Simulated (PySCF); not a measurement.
HP2 (SMILES P#[PH+]), charge +1, singlet, at a GFN2-xTB geometry; B3LYP/6-31G, IEF-PCM(chloroform) run with PySCF.

Input for PySCF:
```python
from pyscf import gto, scf, dft, solvent

mol = gto.Mole()
mol.atom = '''
    P    -0.00000000   -0.00000000   -1.02596745
    P     0.00000000    0.00000000    0.87502950
    H     0.00000000    0.00000000    2.26406917
'''
mol.basis = '6-31g'
mol.charge = 1
mol.verbose = 4
mol.build()

mf = dft.RKS(mol)
mf.xc = 'b3lyp'
mf = mf.PCM()
mf.with_solvent.method = 'IEF-PCM'
mf.with_solvent.eps = 4.7113
mf.with_solvent.lebedev_order = 11
mf.kernel()
```

Output, abridged:

```
PySCF version 2.14.0

[INPUT] verbose = 4
[INPUT] num. atoms = 3
[INPUT] num. electrons = 30
[INPUT] charge = 1
[INPUT] spin (= nelec alpha-beta = 2S) = 0
[INPUT] symmetry False subgroup None
[INPUT] Mole.unit = angstrom
[INPUT] Symbol           X                Y                Z      unit          X                Y                Z       unit  Magmom
[INPUT]  1 P      0.000000000000   0.000000000000  -1.025967450000 AA    0.000000000000   0.000000000000  -1.938797493218 Bohr   0.0
[INPUT]  2 P      0.000000000000   0.000000000000   0.875029500000 AA    0.000000000000   0.000000000000   1.653566105915 Bohr   0.0
[INPUT]  3 H      0.000000000000   0.000000000000   2.264069170000 AA    0.000000000000   0.000000000000   4.278470658371 Bohr   0.0

nuclear repulsion = 70.759986926142
number of shells = 16
number of NR pGTOs = 96
number of NR cGTOs = 28
basis = 6-31g
ecp = {}

******** <class 'pyscf.solvent._attach_solvent.PCMRKS'> ********
method = PCMRKS
initial guess = minao
damping factor = 0
level_shift factor = 0
DIIS = <class 'pyscf.scf.diis.CDIIS'>
diis_start_cycle = 1
diis_space = 8
diis_damp = 0
SCF conv_tol = 1e-09
SCF conv_tol_grad = None
SCF max_cycles = 50
direct_scf = True
direct_scf_tol = 1e-13
XC library pyscf.dft.libxc version 7.1.2
    S. Lehtola, C. Steigemann, M. J. T. Oliveira, and M. A. L. Marques,  SoftwareX 7, 1–5 (2018)
XC functionals = b3lyp
    P. J. Stephens, F. J. Devlin, C. F. Chabalowski, and M. J. Frisch,  J. Phys. Chem. 98, 11623 (1994)
radial grids:
    Treutler-Ahlrichs [JCP 102, 346 (1995); DOI:10.1063/1.469408] (M4) radial grids

becke partition: Becke, JCP 88, 2547 (1988); DOI:10.1063/1.454033
pruning grids: <function nwchem_prune>
grids dens level: 3
symmetrized grids: False
atomic radii adjust function: <function treutler_atomic_radii_adjust>
small_rho_cutoff = 0
******** <class 'pyscf.solvent.pcm.PCM'> (In testing) ********

WARN: PCM is an experimental feature. It is still in testing.
Features and APIs may be changed in the future.

lebedev_order = 11 (50 grids per sphere)
eps = 4.7113
frozen = False
Set gradient conv threshold to 3.16228e-05
Initial guess from minao.
tot grids = 48168
PCM E_diel = -0.000261992269490971
Solvent Energy = -0.000261992269490971
init E= -683.396861737191
  HOMO = -0.285686315348529  LUMO = -0.126075136414694  gap/eV = 4.34324
PCM E_diel = -0.0885622311064462
Solvent Energy = -0.0885622311064462
cycle= 1 E= -682.942634769238  delta_E= 0.454  |g|= 0.183  |ddm|= 2.07
  HOMO = -0.422428507586913  LUMO = -0.223695199713519  gap/eV = 5.40781
PCM E_diel = -0.0839272332857248
Solvent Energy = -0.0839272332857248
cycle= 2 E= -682.945831093783  delta_E= -0.0032  |g|= 0.18  |ddm|= 0.643
  HOMO = -0.397169035219941  LUMO = -0.204159032050559  gap/eV = 5.25207
PCM E_diel = -0.0905230048807979
Solvent Energy = -0.0905230048807979
cycle= 3 E= -682.948275005661  delta_E= -0.00244  |g|= 0.16  |ddm|= 0.423
  HOMO = -0.389103081154716  LUMO = -0.195537471684674  gap/eV = 5.26719
PCM E_diel = -0.0851729566217573
Solvent Energy = -0.0851729566217573
cycle= 4 E= -682.958675575086  delta_E= -0.0104  |g|= 0.01  |ddm|= 0.23
  HOMO = -0.389491192979793  LUMO = -0.19575469404468  gap/eV = 5.27184
PCM E_diel = -0.0854129792768221
Solvent Energy = -0.0854129792768221
cycle= 5 E= -682.958722157194  delta_E= -4.66e-05  |g|= 0.000695  |ddm|= 0.0159
  HOMO = -0.389354546503303  LUMO = -0.195579935105661  gap/eV = 5.27288
PCM E_diel = -0.0853984777976494
Solvent Energy = -0.0853984777976494
cycle= 6 E= -682.958722400544  delta_E= -2.43e-07  |g|= 3.86e-05  |ddm|= 0.00222
  HOMO = -0.389361220567502  LUMO = -0.195587198024317  gap/eV = 5.27286
PCM E_diel = -0.0853991429799217
Solvent Energy = -0.0853991429799217
cycle= 7 E= -682.958722401297  delta_E= -7.53e-10  |g|= 2e-06  |ddm|= 0.000106
  HOMO = -0.389361314016343  LUMO = -0.195587494351029  gap/eV = 5.27285
PCM E_diel = -0.085399017075789
Solvent Energy = -0.085399017075789
Extra cycle  E= -682.95872240129  delta_E= 6.48e-12  |g|= 4.74e-06  |ddm|= 8.69e-06
converged SCF energy = -682.95872240129
```
